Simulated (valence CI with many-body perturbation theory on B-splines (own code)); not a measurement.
**Forbidden lines of Og³⁷⁺**

Calculated by configuration interaction combined with many-body perturbation theory (CI+MBPT): three valence electrons over a frozen Dirac-Fock core [Xe] 4f14 5d10, a basis of 8 s, 8 p, 9 d, 9 f, 6 g, 3 h, 2 i functions for each j, with the one-electron correlation potential Σ1 (screened to all orders), the two-electron term Σ2, the three-electron term Σ3, Breit, model QED; selected single and double excitations, second order for the rest (own B-spline code, finite nucleus).

No measured spectrum was set against this ion. As an estimate, large intervals hold to a few tenths of a per cent, small ones and those within an open d or f shell to about a per cent. The start configuration was taken from a lighter ion of the sequence.

Lines 1 to 50 of 120 in falling wavelength, among levels below 499860 cm⁻¹, chosen from the decays that carry over 1 % of a level's rate. Wavelengths and rates use the calculated energies. Electric multipoles are in the length gauge, E1 and E2 with the static RPA response of the core. Weak lines are less certain than strong ones. Lines between different terms over intervals too small for the method are left out, as are lines whose strength nearly cancels. Branching is blank where the lifetime is uncertain.

Levels are named by their leading jj configuration (3d3/2^4 stands for four electrons in 3d with j = 3/2), which in mixed levels can hold well under half, so a name can repeat and another be missing. Letters in brackets count levels of one name in rising energy.

| λ vac (Å) | Upper | Lower | Type | A (s⁻¹) | Branch % |
| --- | --- | --- | --- | --- | --- |
| 8534 | (5f5/2^2 5f7/2) J=9/2 [b] | (5f5/2^2 5f7/2) J=11/2 [b] | M1 | 1.04e+01 | 1.8 |
| 6572 | (5f5/2^2 5f7/2) J=15/2 | (5f5/2^2 5f7/2) J=13/2 | M1 | 2.60e+01 | 100.0 |
| 4815 | (5f5/2^3) J=5/2 | (5f5/2^3) J=3/2 | M1 | 3.84e+00 | 83.2 |
| 4268 | (5f5/2^2 5f7/2) J=9/2 [b] | (5f5/2^2 5f7/2) J=7/2 [b] | M1 | 1.44e+02 | 24.3 |
| 4092 | (5f5/2^2 5f7/2) J=3/2 [b] | (5f5/2^2 5f7/2) J=3/2 [a] | M1 | 1.15e+02 | 2.0 |
| 3821 | (5f5/2^2 5f7/2) J=11/2 [b] | (5f5/2^2 5f7/2) J=13/2 | M1 | 2.76e+01 | 3.2 |
| 3467 | (5f5/2^2 5f7/2) J=13/2 | (5f5/2^2 5f7/2) J=11/2 [a] | M1 | 3.16e+02 | 98.8 |
| 3235 | (5f5/2 5f7/2^2) J=17/2 | (5f5/2 5f7/2^2) J=15/2 | M1 | 1.49e+02 | 1.4 |
| 2711 | (5f5/2^2 5f7/2) J=9/2 [b] | (5f5/2^2 5f7/2) J=7/2 [a] | M1 | 7.31e+00 | 1.2 |
| 2583 | (5f5/2^2 5f7/2) J=11/2 [b] | (5f5/2^2 5f7/2) J=9/2 [a] | M1 | 8.41e+01 | 9.9 |
| 2174 | (5f5/2^2 5f7/2) J=7/2 [c] | (5f5/2^2 5f7/2) J=9/2 [b] | M1 | 1.41e+02 | 2.9 |
| 2090 | (5f5/2 5f7/2^2) J=13/2 [b] | (5f5/2 5f7/2^2) J=13/2 [a] | M1 | 1.36e+02 | 1.2 |
| 1983 | (5f5/2^2 5f7/2) J=9/2 [b] | (5f5/2^2 5f7/2) J=9/2 [a] | M1 | 1.43e+02 | 24.1 |
| 1961 | (5f5/2^3) J=5/2 | (5f5/2^3) J=9/2 | E2 | 7.65e-01 | 16.6 |
| 1818 | (5f5/2^2 5f7/2) J=11/2 [b] | (5f5/2^2 5f7/2) J=11/2 [a] | M1 | 8.16e+01 | 9.6 |
| 1783 | (5f5/2 5f7/2^2) J=9/2 [c] | (5f5/2 5f7/2^2) J=7/2 [a] | M1 | 2.21e+02 | 1.6 |
| 1631 | (5f5/2^2 5f7/2) J=7/2 [c] | (5f5/2^2 5f7/2) J=5/2 [b] | M1 | 1.24e+03 | 25.5 |
| 1623 | (5f5/2 5f7/2^2) J=9/2 [c] | (5f5/2 5f7/2^2) J=9/2 [a] | M1 | 1.45e+02 | 1.1 |
| 1613 | (5f5/2 5f7/2^2) J=7/2 [b] | (5f5/2^2 5f7/2) J=7/2 [c] | M1 | 2.85e+03 | 13.0 |
| 1533 | (5f5/2 5f7/2^2) J=5/2 [c] | (5f5/2 5f7/2^2) J=5/2 [b] | M1 | 7.76e+02 | 3.0 |
| 1504 | (5f5/2 5f7/2^2) J=7/2 [c] | (5f5/2 5f7/2^2) J=7/2 [a] | M1 | 5.33e+02 | 2.8 |
| 1498 | (5f5/2^2 5f7/2) J=9/2 [b] | (5f5/2^2 5f7/2) J=11/2 [a] | M1 | 2.40e+01 | 4.1 |
| 1440 | (5f5/2^2 5f7/2) J=7/2 [c] | (5f5/2^2 5f7/2) J=7/2 [b] | M1 | 6.28e+01 | 1.3 |
| 1414 | (5f5/2 5f7/2^2) J=5/2 [c] | (5f5/2 5f7/2^2) J=3/2 [b] | M1 | 2.13e+03 | 8.3 |
| 1388 | (5f5/2^2 5f7/2) J=5/2 [a] | (5f5/2^3) J=5/2 | M1 | 1.22e+03 | 8.7 |
| 1374 | (5f5/2^2 5f7/2) J=3/2 [a] | (5f5/2^3) J=5/2 | M1 | 7.42e+02 | 5.7 |
| 1351 | (5f5/2 5f7/2^2) J=9/2 [c] | (5f5/2^2 5f7/2) J=7/2 [c] | M1 | 7.95e+02 | 5.8 |
| 1338 | (5f5/2^2 5f7/2) J=7/2 [a] | (5f5/2^3) J=5/2 | M1 | 5.71e+02 | 13.1 |
| 1317 | (5f5/2 5f7/2^2) J=11/2 [a] | (5f5/2^2 5f7/2) J=11/2 [b] | M1 | 1.10e+03 | 5.5 |
| 1281 | (5f5/2 5f7/2^2) J=9/2 [b] | (5f5/2^2 5f7/2) J=9/2 [b] | M1 | 4.58e+03 | 15.7 |
| 1247 | (5f5/2 5f7/2^2) J=13/2 [a] | (5f5/2^2 5f7/2) J=13/2 | M1 | 3.42e+03 | 8.4 |
| 1222 | (5f5/2 5f7/2^2) J=3/2 [a] | (5f5/2^2 5f7/2) J=3/2 [b] | M1 | 5.61e+02 | 1.8 |
| 1208 | (5f5/2 5f7/2^2) J=3/2 [a] | (5f5/2^2 5f7/2) J=5/2 [b] | M1 | 1.86e+03 | 5.9 |
| 1206 | (5f5/2^2 5f7/2) J=7/2 [c] | (5f5/2^2 5f7/2) J=7/2 [a] | M1 | 1.99e+02 | 4.1 |
| 1184 | (5f5/2 5f7/2^2) J=7/2 [c] | (5f5/2^2 5f7/2) J=7/2 [c] | M1 | 2.84e+03 | 14.7 |
| 1169 | (5f5/2^2 5f7/2) J=7/2 [c] | (5f5/2^2 5f7/2) J=5/2 [a] | M1 | 1.32e+03 | 27.1 |
| 1156 | (5f5/2 5f7/2^2) J=15/2 | (5f5/2^2 5f7/2) J=15/2 | M1 | 8.25e+03 | 44.8 |
| 1147 | (5f5/2 5f7/2^2) J=11/2 [b] | (5f5/2^2 5f7/2) J=9/2 [b] | M1 | 3.51e+03 | 21.6 |
| 1145 | (5f5/2 5f7/2^2) J=7/2 [a] | (5f5/2^2 5f7/2) J=7/2 [b] | M1 | 2.71e+03 | 9.1 |
| 1134 | (5f5/2^2 5f7/2) J=7/2 [b] | (5f5/2^3) J=5/2 | M1 | 1.63e+04 | 98.2 |
| 1084 | (5f5/2 5f7/2^2) J=5/2 [a] | (5f5/2^2 5f7/2) J=3/2 [b] | M1 | 2.12e+03 | 10.5 |
| 1078 | (5f5/2^2 5f7/2) J=5/2 [a] | (5f5/2^3) J=3/2 | M1 | 1.28e+04 | 91.2 |
| 1073 | (5f5/2 5f7/2^2) J=5/2 [a] | (5f5/2^2 5f7/2) J=5/2 [b] | M1 | 2.18e+02 | 1.1 |
| 1069 | (5f5/2^2 5f7/2) J=3/2 [a] | (5f5/2^3) J=3/2 | M1 | 1.23e+04 | 94.3 |
| 1049 | (5f5/2 5f7/2^2) J=9/2 [a] | (5f5/2^2 5f7/2) J=7/2 [a] | M1 | 7.68e+03 | 22.6 |
| 1046 | (5f7/2^3) J=15/2 | (5f5/2 5f7/2^2) J=15/2 | M1 | 1.09e+04 |  |
| 1043 | (5f5/2^2 5f7/2) J=11/2 [a] | (5f5/2^3) J=9/2 | M1 | 2.57e+04 | 100.0 |
| 1038 | (5f5/2^2 5f7/2) J=5/2 [b] | (5f5/2^3) J=5/2 | M1 | 9.32e+03 | 58.1 |
| 1029 | (5f5/2^2 5f7/2) J=3/2 [b] | (5f5/2^3) J=5/2 | M1 | 5.33e+03 | 93.9 |
| 1024 | (5f5/2 5f7/2^2) J=5/2 [c] | (5f5/2 5f7/2^2) J=3/2 [a] | M1 | 2.96e+02 | 1.1 |

Timing: the calculation behind this took 2.8 min of wall time on one thread of Intel Xeon Platinum 8488C (Sapphire Rapids). The host was shared with other jobs.
